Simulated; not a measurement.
Isolated molecules relaxed with PBE0-D4/def2-TZVP; ΔE leaves out vibrations. CBS: MP2 limit from def2 TZ/QZ plus the TZ coupled-cluster correction, frozen cores. This one scheme is used for every species. Functionals use def2-TZVPP. B3LYP here is the variant with VWN-RPA as its local correlation; programs differ in this. For Ge outer-core shells are correlated without core-valence functions, which leaves a few kJ/mol of doubt a bond. Scalar relativity is left out up to krypton. One conformer a species, not always the lowest.

`C[SiH2][GeH2][PH2]` + H₂S → `C[SiH2][GeH2][SH]` + PH₃  (cleavage of the Ge–P bond)

`C[SiH2][GeH2][PH2]`:

```xyz
13

C     0.875    1.802   -0.218
Si   -0.465    0.803   -1.068
Ge   -1.063   -1.086    0.253
P     0.853   -2.366    0.600
H     0.535    2.158    0.757
H     1.772    1.196   -0.066
H     1.150    2.670   -0.821
H     0.014    0.311   -2.389
H    -1.673    1.642   -1.301
H    -1.700   -0.656    1.591
H    -2.074   -1.989   -0.479
H     0.317   -3.090    1.698
H     1.459   -1.394    1.441
```

H₂S:

```xyz
3

S     0.422   -0.307   -0.333
H     0.477    0.422    0.791
H    -0.899   -0.114   -0.458
```

`C[SiH2][GeH2][SH]`:

Z-matrix (Å, degrees):
```
C
Si 1 1.871
H 1 1.092 2 110.7
H 1 1.092 2 110.9 3 -120.3
H 1 1.092 2 110.1 3 119.5
Ge 2 2.381 1 109.7 3 -64.7
H 2 1.490 1 110.9 3 177.5
H 2 1.490 1 111.4 3 57.2
S 6 2.240 2 107.7 1 -56.7
H 6 1.539 2 113.1 1 56.6
H 6 1.542 2 114.2 1 -178.6
H 9 1.343 6 94.5 2 -55.9
```

PH₃:

```xyz
4

P     0.277   -0.506   -0.067
H    -1.099   -0.330   -0.370
H     0.657    0.681   -0.747
H     0.165    0.155    1.184
```

Problem. Is it downhill or uphill in electronic energy at CCSD(T)/CBS, and by how much? (Estimate.)

Solution. The program gave: Downhill: ΔE = -19.8 kJ/mol.

Problem. What do these levels give: r2SCAN-D4, PBE0-D4, B3LYP-D4, PBE0, B3LYP, HF/def2-TZVPP, MP2/def2-TZVPP, SCS-MP2/def2-TZVPP, CCSD/def2-TZVPP, HF/def2-QZVPP, HF/CBS(def2), CCSD/CBS(def2)? (An estimate is asked.)

Solution. Computed: r2SCAN-D4 -20.8, PBE0-D4 -18.9, B3LYP-D4 -21.9, PBE0 -19.9, B3LYP -23.5, HF/def2-TZVPP -30.3, MP2/def2-TZVPP -21.4, SCS-MP2/def2-TZVPP -23.5, CCSD/def2-TZVPP -21.1, HF/def2-QZVPP -30.1, HF/CBS(def2) -30.1, CCSD/CBS(def2) -20.6 kJ/mol.

Largest T1 diagnostic among the species: 0.013.

In def2-TZVPP, CCSD(T) changes the Hartree–Fock value by +9.9 kJ/mol (the triples alone add +0.8 kJ/mol) and MP2 changes it by +8.9 kJ/mol.

Wall-clock times of runs on species here (3 to 13 atoms): PBE0-D4/def2-TZVPP single point (4 runs), 0.25 to 17 s each on 2 to 4 threads; r2SCAN-D4/def2-TZVPP single point (4 runs), 0.45 to 18 s each on 2 to 4 threads; PBE0-D4/def2-TZVP vibrational analysis (2 runs), 2.9 to 8.5 s each on 2 threads; CCSD(T)/def2-QZVPP single point (2 runs), 8 to 10 s each on 2 threads; MP2/def2-QZVPP single point (2 runs), 37 s to 2 min each on 4 threads; CCSD(T)/def2-TZVPP single point (4 runs), 0.3 s to 12 min each on 2 to 4 threads. They ran on AMD EPYC or Arm Neoverse V1 (where recorded). Some hosts were shared, so the times are rough. The program was a development build.
